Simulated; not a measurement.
Values are calculated unless marked as measured or tabulated.
Kinetic energies: the exact non-interacting value of the Kohn-Sham orbitals and orbital-free approximations, as 100 (|E| - |E exact|)/|E exact|, negative where the magnitude is too small. Species: No2+ [Rn] 5f14; Rf4+ [Rn] 5f14; Au [Xe] 4f14 5d10 6s1; Li [He] 2s1; Cs4+ [Kr] 4d10 5s2 5p3. Level of theory: non-relativistic Kohn-Sham, PBE, spin-polarised, spherical densities, point nucleus (a radial shooting solver on a logarithmic mesh with Libxc functionals). Every spin shell is full or empty, so the densities are truly spherical. Functionals are evaluated on that one density, not self-consistently.

| functional | No2+ | Rf4+ | Au | Li | Cs4+ |
|---|---|---|---|---|---|
| exact (hartree) | 32788.0 | 34333.0 | 17864.8 | 7.41580 | 7549.71 |
| Thomas-Fermi | -4.26 | -4.23 | -4.65 | -10.26 | -5.17 |
| von Weizsacker | -67.39 | -67.60 | -64.44 | -2.71 | -59.68 |
| TF + vW | +28.35 | +28.17 | +30.91 | +87.03 | +35.15 |
| TF + vW/9 | -0.63 | -0.63 | -0.69 | +0.55 | -0.69 |
| TF + vW/5 | +2.27 | +2.25 | +2.47 | +9.20 | +2.89 |
| LC94 | +0.04 | +0.04 | +0.01 | +0.33 | +0.05 |
| APBEK | +0.06 | +0.06 | +0.04 | +0.28 | +0.09 |
| revAPBEK | +0.18 | +0.18 | +0.17 | +1.14 | +0.26 |
| Thakkar | -0.84 | -0.84 | -0.79 | +0.59 | -0.62 |
| Pearson | -0.76 | -0.75 | -0.85 | -4.09 | -0.91 |
| LKT | +14.53 | +14.43 | +15.98 | +57.62 | +18.50 |
| PG1 | +11.30 | +11.22 | +12.45 | +50.11 | +14.51 |
| DePristo-Kress | -0.19 | -0.19 | -0.21 | -0.28 | -0.13 |
| Ernzerhof | -0.45 | -0.45 | -0.48 | +3.36 | -0.43 |

Timing: 5 timed runs behind this took 0.16 to 0.49 s of wall time each (median 0.44 s), on one thread (processor not recorded).
